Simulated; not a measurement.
Isolated molecules relaxed with PBE0-D4/def2-TZVP; ΔE leaves out vibrations. CCSD(T)/CBS is the MP2 limit (def2-TZVPP, def2-QZVPP) plus CCSD(T) − MP2 in def2-TZVPP, frozen cores. DFT in def2-TZVPP. Each species was taken in one conformer, which may not be the lowest.

Reaction (formal exchange of groups at the Al–C bond): `[CH3][AlH][Cl]` + `C[SiH](N)CS` → `C[SiH](N)[AlH][Cl]` + `CCS`

`[CH3][AlH][Cl]`:

Z-matrix (Å, degrees):
```
C
Al 1 1.938
H 1 1.091 2 112.6
H 1 1.095 2 110.5 3 121.1
H 1 1.095 2 110.6 3 -121.2
Cl 2 2.105 1 119.4 3 0.3
H 2 1.579 1 124.6 3 -179.6
```

`C[SiH](N)CS`:

Cartesian coordinates in Å:
```
C -0.765 -1.595 -0.184
Si -0.193 -0.027 0.639
N -1.171 1.269 0.055
C 1.595 0.367 0.216
S 1.819 0.669 -1.556
H -0.177 -2.447 0.166
H -1.815 -1.801 0.043
H -0.648 -1.524 -1.268
H -0.248 -0.184 2.127
H -1.108 2.185 0.472
H -2.118 1.078 -0.230
H 1.969 1.213 0.799
H 2.217 -0.496 0.469
H 0.643 1.294 -1.747
```

`C[SiH](N)[AlH][Cl]`:

```xyz
12

C     0.669    1.566    0.047
Si   -0.507    0.120   -0.137
N    -1.180   -0.249    1.417
Al    0.622   -1.899   -0.958
Cl    2.146   -1.617   -2.393
H     1.467    1.342    0.758
H     0.136    2.453    0.400
H     1.124    1.811   -0.916
H    -1.526    0.535   -1.162
H    -1.647   -1.131    1.559
H    -1.651    0.477    1.935
H     0.349   -3.408   -0.552
```

`CCS`:

Cartesian coordinates in Å:
```
C 0.291 -0.096 0.913
C -0.566 0.268 -0.281
S -0.213 -0.704 -1.770
H 0.193 -1.155 1.156
H -0.003 0.490 1.789
H 1.346 0.106 0.715
H -1.621 0.067 -0.077
H -0.486 1.329 -0.522
H 1.059 -0.303 -1.924
```

| level | ΔE (kcal/mol) | difference from CCSD(T)/CBS |
| --- | --- | --- |
| PBE0-D4 | 11.9 | -1.8 |
| ωB97M-V | 15.9 | 2.2 |
| PBE | 10.5 | -3.2 |
| PBE0 | 11.2 | -2.5 |
| HF/def2-TZVPP | 11.2 | -2.5 |
| MP2/def2-TZVPP | 15.5 | 1.8 |
| CCSD/def2-TZVPP | 12.9 | -0.8 |
| MP2/def2-QZVPP | 15.8 | 2.1 |
| MP2/CBS(def2) | 15.9 | 2.2 |
| CCSD/CBS(def2) | 13.4 | -0.3 |
| CCSD(T)/CBS | 13.7 | 0 |

Largest T1 diagnostic among the species: 0.010.

In def2-TZVPP, CCSD(T) changes the Hartree–Fock value by +2.0 kcal/mol (the triples alone add +0.3 kcal/mol) and MP2 changes it by +4.3 kcal/mol. The D4 term adds +1.4 kcal/mol with B3LYP and +0.7 kcal/mol with PBE0; it sums over pairs of atoms, weighted by their polarisabilities, and B3LYP, whose exchange is more repulsive, gets the larger term.

B3LYP here is the variant with VWN-RPA as its local correlation; programs differ in this.

CCSD(T)/CBS has its own doubt, a few kJ/mol and more with outer-core shells, so smaller differences from it don't rank the levels.

Wall-clock times of runs on species here (7 to 14 atoms): PBE0-D4/def2-TZVPP single point (4 runs), 1.6 to 4.2 s each; B97M-V/def2-TZVPP single point (2 runs), 3.8 to 5.5 s each; wB97M-V/def2-TZVPP single point (4 runs), 4.5 to 15 s each; PBE0-D4/def2-TZVP relaxation (4 runs), 8 to 66 s each; PBE0-D4/def2-TZVP vibrational analysis (2 runs), 50 to 58 s each; CCSD(T)/def2-TZVPP single point (4 runs), 15 s to 3.2 min each. They ran on 2 to 4 threads of various Arm Neoverse and Intel Xeon processors (where recorded). Some hosts were shared with other jobs. The program was a development build.
